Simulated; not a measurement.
Computed order of ionisation of einsteinium. At each step one electron was removed from each of the four highest sub-shells of the ion before, moves of one valence electron (up to charge 6) and the configuration listed by NIST were tried, and the lowest configuration was kept. Code: a radial shooting solver on a logarithmic mesh with Libxc functionals. Model: non-relativistic Kohn-Sham, PBE, spin-polarised, spherical densities, point nucleus. Open shells are filled with parallel spins first.

[
 {"species": "Es", "lowest configuration found": "[Rn] 5f12 7s1", "NIST configuration": "[Rn] 5f11 7s2 lies 6.059 eV higher", "margin to the next tried (eV)": "1.446", "IE (eV)": "4.192", "NIST IE (eV)": "6.368", "kind": "exp."},
 {"species": "Es+", "lowest configuration found": "[Rn] 5f12", "NIST configuration": "[Rn] 5f11 7s1 lies 7.183 eV higher", "margin to the next tried (eV)": "7.183", "IE (eV)": "17.688", "NIST IE (eV)": "12.2", "kind": "semi-emp."},
 {"species": "Es2+", "lowest configuration found": "[Rn] 5f11", "NIST configuration": "same", "margin to the next tried (eV)": "10.621", "IE (eV)": "32.606", "NIST IE (eV)": "22.7", "kind": "semi-emp."},
 {"species": "Es3+", "lowest configuration found": "[Rn] 5f10", "NIST configuration": "same", "margin to the next tried (eV)": "8.070", "IE (eV)": "48.929", "NIST IE (eV)": "38.8", "kind": "semi-emp."},
 {"species": "Es4+", "lowest configuration found": "[Rn] 5f9", "NIST configuration": "same", "margin to the next tried (eV)": "5.108", "IE (eV)": "66.432", "NIST IE (eV)": "54", "kind": "theory"},
 {"species": "Es5+", "lowest configuration found": "[Rn] 5f8", "NIST configuration": "same", "margin to the next tried (eV)": "1.806", "IE (eV)": "83.187", "NIST IE (eV)": "71", "kind": "theory"},
 {"species": "Es6+", "lowest configuration found": "[Hg] 5f8 6p5", "NIST configuration": "[Rn] 5f7 lies 1.782 eV higher", "margin to the next tried (eV)": "1.782", "IE (eV)": "96.578", "NIST IE (eV)": "97", "kind": "theory"},
 {"species": "Es7+", "lowest configuration found": "[Hg] 5f8 6p4", "NIST configuration": "differs (not computed)", "margin to the next tried (eV)": "4.018", "IE (eV)": "110.12", "NIST IE (eV)": "113", "kind": "theory"},
 {"species": "Es8+", "lowest configuration found": "[Hg] 5f8 6p3", "NIST configuration": "differs (not computed)", "margin to the next tried (eV)": "6.527", "IE (eV)": "130.04", "NIST IE (eV)": "137", "kind": "theory"},
 {"species": "Es9+", "lowest configuration found": "[Hg] 5f8 6p2", "NIST configuration": "differs (not computed)", "margin to the next tried (eV)": "3.047", "IE (eV)": "144.89", "NIST IE (eV)": "157", "kind": "theory"},
 {"species": "Es10+", "lowest configuration found": "[Hg] 5f8 6p1", "NIST configuration": "[Hg] 5f7 6p2 lies 5.704 eV higher", "margin to the next tried (eV)": "5.704", "IE (eV)": "159.92", "NIST IE (eV)": "180", "kind": "theory"},
 {"species": "Es11+", "lowest configuration found": "[Hg] 5f8", "NIST configuration": "differs (not computed)", "margin to the next tried (eV)": "8.604", "IE (eV)": "186.87", "NIST IE (eV)": "206", "kind": "theory"},
 {"species": "Es12+", "lowest configuration found": "[Hg] 5f7", "NIST configuration": "differs (not computed)", "margin to the next tried (eV)": "6.170", "IE (eV)": "211.77", "NIST IE (eV)": "231", "kind": "theory"},
 {"species": "Es13+", "lowest configuration found": "[Xe] 4f14 5d10 5f7 6s1", "NIST configuration": "differs (not computed)", "margin to the next tried (eV)": "4.199", "IE (eV)": "234.09", "NIST IE (eV)": "252", "kind": "theory"}
]

Reference values: NIST Atomic Spectra Database (exp. = measured, semi-emp. = semi-empirical, theory = theoretical value adopted there). Relativity is left out here, which matters for elements this heavy. Open shells are spherical and high-spin; term and fine-structure splittings are not resolved. Tried without a valid solution: [Rn] 5f13.

Cost: 15 timed runs behind this took 0.3 to 0.4 s of wall time each (median 0.33 s), on one thread (processor not recorded).
